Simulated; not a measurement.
Values are calculated unless marked as measured or tabulated.
These are the eigenvalues of the occupied orbitals of an atom or ion with whole-number occupations (eV). Code: a radial shooting solver on a logarithmic mesh with Libxc functionals. Model: scalar-relativistic Kohn-Sham, SCAN, spin-polarised, spherical densities, finite nucleus; meta-GGA in the generalised Kohn-Sham scheme; Fermi nuclear charge, rms radius of each element as measured or else 0.836 A^(1/3) + 0.57 fm.

orbital  eigenvalue
1s up     -99339.32
1s down   -99338.81
2s up     -18662.61
2s down   -18662.29
2p up     -15927.57
2p down   -15927.21
3s up     -5073.950
3s down   -5073.760
3p up     -4296.216
3p down   -4295.983
3d up     -3550.083
3d down   -3549.765
4s up     -1690.467
4s down   -1690.045
4p up     -1432.614
4p down   -1432.193
4d up     -1148.144
4d down   -1147.512
4f up     -839.5195
4f down   -838.6662
5s up     -769.4045

Which element is it, and in what charge state? The configuration may be excited. Open shells, if any, are filled with parallel spins first.

Answer. Z = 86, radon, charge +25: Rn25+ in [Kr] 4d10 4f14 5s1. The list shows which subshells hold electrons but not how many an open one holds; the 1s level, -3650.7 hartree, gives Z - s = 85.4 by -(Z - s)^2/2, which with screening and relativity narrows Z to a few neighbours, and the depths of the outer levels then fix element, charge and occupations together.

Timing: the run behind this took 0.21 s on one thread (processor not recorded).
